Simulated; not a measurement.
Input:

Input:
```yaml
crystal:
  periodic: [false, false, false]
  atoms:
    - {symbol: B, position_ang: [-1.03929903, -1.88543556, 0.43995818]}
    - {symbol: H, position_ang: [-1.94445218, -1.63127486, -0.36109026]}
    - {symbol: I, position_ang: [0.13473485, 0.20865005, -0.03469246]}
basis:
  gaussian:
    orbitals: def2-TZVPD
hamiltonian:
  xc: {name: SVWN5}
total_charge: -1
output: {forces: true}
```

### Question
Which total energy does the run end on?

### Answer
-322.42611 Eh (SVWN5/def2-TZVPD). The basis has 105 functions.
